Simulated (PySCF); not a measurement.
## Po⁺ (polonium, charge +1) across methods

[Xe] 4f14 5d10 6s1 6p4, high-spin 4P determinant (an excited configuration). Computed with PySCF 2.14 in aug-cc-pVTZ-DK3, with the spin-free X2C one-electron Hamiltonian (Gaussian nucleus).

```tsv
method	E (hartree)	mean ε 6s α (eV)	mean ε 6p α (eV)	mean ε 6p β (eV)	Σ⟨r²⟩ (bohr²)	⟨S²⟩
B3LYP	-22195.17	-28.288	-15.416	-13.389	64.33	3.754
TPSS	-22194.03	-26.787	-14.630	-12.631	64.20	3.755
r2SCAN	-22194.86	-27.626	-15.041	-12.675	64.09	3.760
LDA	-22181.61	-26.881	-14.659	-12.898	64.10	3.753
UHF	-22188.55793	-34.316	-18.886	-14.350	64.98	3.769
PBE0	-22194.65	-28.806	-15.803	-13.390	64.14	3.756
PBE	-22194.99	-26.670	-14.546	-12.664	64.22	3.754
```

Spin-orbit coupling is strong in this species (close to jj coupling), so the high-spin LS determinant is a model state, not a physical level.
